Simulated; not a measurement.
A run for the program: R-wB97M-V/def2-TZVPP on AlH6N (SMILES N.[AlH3]), atoms moved off the minimum.

Input:
```yaml
crystal:
  periodic: [false, false, false]
  atoms:
    - {symbol: Al, position_ang: [-0.66977638, -0.14684516, 0.50789398]}
    - {symbol: H, position_ang: [-0.17297913, -0.67869891, 1.68344645]}
    - {symbol: H, position_ang: [-1.02336418, 1.32074514, 0.81134076]}
    - {symbol: H, position_ang: [-1.60774012, -1.01372472, -0.43812645]}
    - {symbol: N, position_ang: [1.02297477, 0.22589670, -0.90132154]}
    - {symbol: H, position_ang: [0.82251874, 0.68677045, -1.60695183]}
    - {symbol: H, position_ang: [1.41786039, -0.76631555, -1.01176373]}
    - {symbol: H, position_ang: [1.70261037, 0.72808866, -0.38868227]}
basis:
  gaussian:
    orbitals: def2-TZVPP
hamiltonian:
  xc: {name: wB97M-V}
scf: {lower_state_search: off}
output: {forces: true}
```

Program output:

```
WARN dft: RAYON_NUM_THREADS=1 ignored (pool sized by the plan → 1); use --threads N
Functional definition: wB97M-V
these checks for a lower state are left out or cut short: stability, starts, cluster_reference, orbital_swaps, neighbouring_geometries, increment
integrals: 0.07 GiB planned
781 factors; their error is unknown
integrals: 0.11 GiB planned
219 factors; integrals over basis functions are off by at most 1.4e-5 eV
mean field: 0.67 GiB planned
mean field evaluation 1: about -8179.6779 eV, gradient 4.3e1 eV
mean field evaluation 2: about -8180.6296 eV, gradient 3.6e1 eV
mean field evaluation 4: about -8182.9763 eV, gradient 3.8e-1 eV
mean field evaluation 8: about -8182.9842 eV, gradient 6.0e-3 eV
mean field evaluation 16: about -8182.9842 eV, gradient 1.0e-5 eV
mean field -8182.98421766 eV, -300.7191233730 hartree, gradient 2.1e-6 eV, S^2 0.000000; 0 other end points of the search recorded, 0 dependent functions left out
the calculation of the forces begins
reference -8182.98426962 eV, -300.7191252825 hartree; 13, 13 occupied and 144, 144 virtual orbitals, 781 factors
Total energy: -8182.98426962 eV, -300.7191252825 hartree
Atom 0 at    -0.669776    -0.146845     0.507894 Å, force    -1.361183     1.481108    -3.457822 eV/Å
Atom 1 at    -0.172979    -0.678699     1.683446 Å, force     1.882459    -1.963853     3.168829 eV/Å
Atom 2 at    -1.023364     1.320745     0.811341 Å, force    -0.276647     0.870369    -0.192847 eV/Å
Atom 3 at    -1.607740    -1.013725    -0.438126 Å, force     0.100954    -0.032057    -0.105705 eV/Å
Atom 4 at     1.022975     0.225897    -0.901322 Å, force     2.260168    -8.082955     9.359075 eV/Å
Atom 5 at     0.822519     0.686770    -1.606952 Å, force    -2.499463     4.825700    -8.917862 eV/Å
Atom 6 at     1.417860    -0.766316    -1.011764 Å, force    -0.886494     2.295362    -0.557624 eV/Å
Atom 7 at     1.702610     0.728089    -0.388682 Å, force     0.780206     0.606326     0.703957 eV/Å
Dipole moment:     0.927856     0.050528    -0.610205 e Å
Checks for a lower state left out: stability, starts, cluster_reference, orbital_swaps, neighbouring_geometries, increment
```

The run converged.

Cost: around 9 core-seconds (rough).
